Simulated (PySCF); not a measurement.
Computed with M06-2X/def2-TZVP // PBE0-D3(BJ)/def2-SVP run with PySCF. Gas-phase values, no solvent. Delta-SCF ions had no search for a lower state. 

Reference species: [Al(CH3)3(NH3)] (neutral, multiplicity 1).

```json
{
 "HOMO–LUMO gap": "8.39 eV",
 "HOMO": "-7.96 eV",
 "vertical ionisation energy (Delta-SCF)": "8.96 eV"
}
```

After one change: the HOMO–LUMO gap falls by 0.78 eV; the HOMO drops by 0.55 eV; the vertical ionisation energy (Delta-SCF) increases by 0.53 eV.

Q: Name the change that produced these shifts. The new species is one of these.
A) [Al(CH3)3(CO)]
B) [Al(CH3)3(CH3CN)]
C) [Al(CH3)3(pyridine)]
D) [Al(CH3)3(CH3OH)]

A: A, [Al(CH3)3(CO)]
